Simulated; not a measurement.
Task: These are the eigenvalues of the occupied orbitals of an atom or ion with whole-number occupations (hartree). All-electron calculation, non-relativistic Kohn-Sham, LB94 model potential, spin-polarised, spherical densities, point nucleus. Program: a radial shooting solver on a logarithmic mesh with Libxc functionals.

1s down: -4617.794
1s up: -4617.791
2s up: -846.6391
2s down: -846.6142
2p up: -823.3703
2p down: -823.3567
3s up: -245.7273
3s down: -245.7191
3p up: -234.0271
3p down: -234.0139
3d up: -212.1201
3d down: -212.0912
4s up: -89.09647
4s down: -89.08594
4p up: -83.45816
4p down: -83.44530
4d up: -72.89939
4d down: -72.88293
4f up: -58.18665
4f down: -58.17233
5s up: -42.45149
5s down: -42.38724
5p up: -39.94674
5p down: -39.87804
5d up: -35.38608

Which element is it, and in what charge state? The configuration may be excited. Open shells, if any, are filled with parallel spins first.

Result: Z = 102, nobelium, charge +31: No31+ in [Xe] 4f14 5d3. The list shows which subshells hold electrons but not how many an open one holds; the 1s level, -4617.8 hartree, gives Z - s = 96.1 by -(Z - s)^2/2, which with screening narrows Z to a few neighbours, and the depths of the outer levels then fix element, charge and occupations together.

The calculation behind this took 0.2 s of wall time on one thread (processor not recorded).
